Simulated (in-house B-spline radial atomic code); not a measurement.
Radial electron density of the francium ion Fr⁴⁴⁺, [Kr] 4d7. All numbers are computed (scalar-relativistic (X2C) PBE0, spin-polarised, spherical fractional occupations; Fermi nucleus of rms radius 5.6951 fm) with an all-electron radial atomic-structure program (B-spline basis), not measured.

Caution: exact exchange at fractional occupations of open shells leaves self-interaction of up to several eV.

One-electron X2C: radii and densities carry no picture-change correction, so inner-shell <1/r> comes out high (for 1s by about 2 % at Z = 33, 5 % at 54, 10 % at 75, 30 % at 118) and <r> low.

Columns: r (bohr), 4πr²n(r) (electrons per bohr), bar.

```
 0.00023    4.572 #
0.000276    5.803 ##
0.000331    7.327 ##
0.000397    9.215 ##
0.000476    11.54 ###
0.000571    14.41 ####
0.000685    17.93 #####
0.000822    22.22 ######
0.000986    27.39 #######
 0.00118    33.49 #########
 0.00142    40.93 ###########
  0.0017    49.35 #############
 0.00204    59.08 ###############
 0.00245    69.99 ##################
 0.00294    81.73 #####################
 0.00352    93.74 #########################
 0.00423    105.7 ############################
 0.00507    116.4 ##############################
 0.00608    124.8 #################################
  0.0073    129.8 ##################################
 0.00875    130.5 ##################################
  0.0105    126.9 #################################
  0.0126      120 ###############################
  0.0151    112.7 #############################
  0.0181    108.6 ############################
  0.0217    111.6 #############################
  0.0261    123.9 ################################
  0.0313    142.7 #####################################
  0.0375    160.5 ##########################################
   0.045    168.2 ############################################
   0.054    160.2 ##########################################
  0.0648    142.4 #####################################
  0.0777    130.1 ##################################
  0.0933    134.9 ###################################
   0.112    149.8 #######################################
   0.134      151 ########################################
   0.161    123.4 ################################
   0.193    83.58 ######################
   0.232    61.86 ################
   0.278    64.05 #################
   0.333    64.64 #################
     0.4    46.71 ############
    0.48    21.96 ######
   0.576    6.376 ##
    0.69    1.097 
   0.828  0.09947 
   0.994 0.004288 
    1.19 8.297e-05
```

On this grid the curve has 4 maxima, near 0.00875, 0.045, 0.134, 0.333 bohr.

The 4d down radial function P(r) = rR(r), positive near the nucleus:

```
r (bohr)         P
 0.00423  0.002617
 0.00608  0.006673
 0.00875   0.01689
  0.0126   0.04188
  0.0181   0.09942
  0.0261    0.2244
  0.0375    0.4592
   0.054    0.8223
  0.0777     1.183
   0.112     1.148
   0.161    0.2569
   0.232    -1.236
   0.333    -1.962
    0.48    -1.236
    0.69    -0.306
   0.994  -0.02152
```

Cost: the calculation behind this took 0.38 s (wall time) on one thread (processor not recorded).
